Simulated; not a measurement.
`O[B-]1(F)OC(C(F)(F)F)=CC(C(F)(F)F)=[O+]1` + `C[N](C)[In]([CH3])[O][SiH3]` → `C[B-]1(F)OC(C(F)(F)F)=CC(C(F)(F)F)=[O+]1` + `C[N](C)[In]([OH])[O][SiH3]`  (redistribution)

Isolated molecules relaxed with PBE0-D4/def2-TZVP; ΔE leaves out vibrations. CCSD(T)/CBS adds triple-zeta CCSD(T) − MP2 to the extrapolated MP2 energy (def2 sets, frozen cores). def2 core potentials past Kr. For In outer-core shells are correlated without core-valence functions, which leaves a few kJ/mol of doubt a bond. One conformer a species, not always the lowest.

`O[B-]1(F)OC(C(F)(F)F)=CC(C(F)(F)F)=[O+]1`:

Z-matrix (Å, degrees):
```
B
F 1 1.353
O 1 1.545 2 107.6
O 1 1.545 2 107.6 3 -112.8
O 1 1.387 2 119.0 3 123.6
C 3 1.262 1 122.6 2 -137.3
C 4 1.262 1 122.6 2 137.3
H 5 0.958 1 112.7 2 0.0
C 6 1.530 3 113.9 1 -170.9
C 6 1.384 3 124.7 1 11.0
C 7 1.530 4 113.9 1 170.9
F 9 1.331 6 111.1 3 178.8
F 9 1.328 6 109.9 3 -61.2
F 9 1.327 6 110.1 3 58.6
H 10 1.076 6 122.1 3 180.0
F 11 1.331 7 111.1 4 -179.0
F 11 1.327 7 110.1 4 -58.8
F 11 1.328 7 109.9 4 60.9
```

`C[N](C)[In]([CH3])[O][SiH3]`:

Cartesian coordinates in Å:
```
C 0.385 2.511 0.202
N 0.025 1.186 -0.228
C -0.670 1.177 -1.487
In 0.447 -0.452 0.848
C 1.449 -0.743 2.697
O -0.224 -2.099 -0.057
Si -1.070 -2.686 -1.301
H 0.914 2.490 1.159
H 1.042 3.012 -0.526
H -0.500 3.155 0.329
H -1.608 1.752 -1.438
H -0.924 0.161 -1.794
H -0.060 1.621 -2.288
H 2.300 -1.405 2.537
H 1.796 0.203 3.108
H 0.764 -1.217 3.400
H -1.184 -4.168 -1.193
H -0.428 -2.373 -2.614
H -2.455 -2.125 -1.354
```

`C[B-]1(F)OC(C(F)(F)F)=CC(C(F)(F)F)=[O+]1`:

Z-matrix (Å, degrees):
```
C
B 1 1.572
H 1 1.093 2 112.6
H 1 1.093 2 110.4 3 120.6
H 1 1.093 2 110.4 3 -120.6
O 2 1.553 1 110.8 3 57.9
F 2 1.366 1 118.5 3 -180.0
O 2 1.553 1 110.8 3 -57.9
C 6 1.262 2 121.2 1 -148.2
C 8 1.262 2 121.2 1 148.2
C 9 1.530 6 114.0 2 -169.3
C 9 1.384 6 124.8 2 13.6
C 10 1.530 8 114.0 2 169.3
F 11 1.326 9 110.1 6 58.4
F 11 1.329 9 109.8 6 -61.3
F 11 1.331 9 111.2 6 178.7
H 12 1.076 9 122.0 6 179.5
F 13 1.326 10 110.1 8 -58.4
F 13 1.329 10 109.8 8 61.3
F 13 1.331 10 111.2 8 -178.7
```

`C[N](C)[In]([OH])[O][SiH3]`:

```xyz
17

C    -0.623    0.931   -1.322
N    -0.936   -0.313   -0.670
C    -1.956   -1.078   -1.342
In    0.114   -1.034    0.856
O    -0.213   -2.768    1.731
O     1.570    0.016    1.698
Si    2.317    1.440    1.474
H    -0.255    0.778   -2.349
H    -1.511    1.577   -1.387
H     0.144    1.487   -0.778
H    -1.664   -1.340   -2.370
H    -2.896   -0.510   -1.405
H    -2.170   -2.008   -0.811
H     0.388   -2.901    2.468
H     3.386    1.610    2.495
H     2.941    1.529    0.120
H     1.366    2.586    1.592
```

```
                                   species  CCSD(T)/CBS(def2) energy (Eh)
`O[B-]1(F)OC(C(F)(F)F)=CC(C(F)(F)F)=[O+]1`                    -1140.47523
             `C[N](C)[In]([CH3])[O][SiH3]`                     -730.20364
`C[B-]1(F)OC(C(F)(F)F)=CC(C(F)(F)F)=[O+]1`                    -1104.51893
              `C[N](C)[In]([OH])[O][SiH3]`                     -766.13344
```

(1) Work out ΔE.

Largest T1 diagnostic among the species: 0.015.

Answers

(1) ΔE = (-1104.51893) + (-766.13344) − (-1140.47523) − (-730.20364) = 0.02650 Eh = +69.6 kJ/mol.

From r2SCAN to r2SCAN0 (25 % exact exchange), in def2-TZVPP and without D4, ΔE moves by +4.8 kJ/mol. At CCSD(T), def2-SVP lies +12.0 kJ/mol from the extrapolated value and def2-TZVPP +5.4 kJ/mol.

Wall-clock times of runs on species here (17 to 20 atoms): PBE0-D4/def2-TZVPP single point (4 runs), 3.4 to 10 s each; CCSD(T)/def2-SVP single point (4 runs), 3.1 to 9.5 s each; PBE0-D4/def2-TZVP relaxation (4 runs), 20 to 96 s each; CCSD(T)/def2-TZVPP single point (4 runs), 23 s to 1.9 min each. They ran on one NVIDIA H100 GPU, with 2 to 11 threads of AMD EPYC 7R13. The hosts and some GPUs were shared, and the program was a development build.
